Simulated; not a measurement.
One change: `C[SiH](C)OP` becomes `BO[SiH](C)C`.

PBE0-D4/def2-TZVP geometries, multiplicity 1. Each molecule was computed in one conformer, which needn't be the lowest.

| property | `C[SiH](C)OP` |
| --- | --- |
| LUMO energy (PBE0/def2-TZVPP) / eV | -0.06 |
| size of the dipole moment (PBE/def2-TZVPP) / D | 1.01 |
| HOMO–LUMO gap (B3LYP/def2-TZVPP) / eV | 6.53 |
| HOMO energy (PBE0/def2-TZVPP) / eV | -7.00 |
| LUMO energy (ωB97M-V/def2-TZVPP) / eV | 1.80 |
| HOMO–LUMO gap (ωB97M-V/def2-TZVPP) / eV | 11.04 |

**Question.** Give the same properties after the change, and the shifts. (Estimate.)

**Answer.** The calculation gave: 
```csv
property,`BO[SiH](C)C`,shift
LUMO energy (PBE0/def2-TZVPP) / eV,-0.44,-0.38
size of the dipole moment (PBE/def2-TZVPP) / D,1.84,0.83
HOMO–LUMO gap (B3LYP/def2-TZVPP) / eV,7.19,0.66
HOMO energy (PBE0/def2-TZVPP) / eV,-8.08,-1.08
LUMO energy (ωB97M-V/def2-TZVPP) / eV,1.39,-0.41
HOMO–LUMO gap (ωB97M-V/def2-TZVPP) / eV,11.82,0.78
```

With PBE0 the HOMO falls by 1.08 eV and the LUMO falls by 0.38 eV, so the gap widens by about 0.70 eV. PBE moves the HOMO by -0.86 eV and ωB97M-V by -1.18 eV. Dipoles are sizes alone; their direction can turn.

B3LYP here is the variant with VWN-RPA as its local correlation; programs differ in this.

Positive LUMOs are unbound, so they and the gaps depend on the basis.

Wall-clock times of runs on species here (14 atoms): PBE0-D4/def2-TZVPP single point (2 runs), 3.7 to 15 s each; wB97M-V/def2-TZVPP single point (2 runs), 15 to 31 s each; PBE0-D4/def2-TZVP relaxation (2 runs), 30 to 64 s each. They ran on 4 threads of AMD EPYC 9R14 or Arm Neoverse V1. The hosts were shared, so the times are rough. The program was a development build.
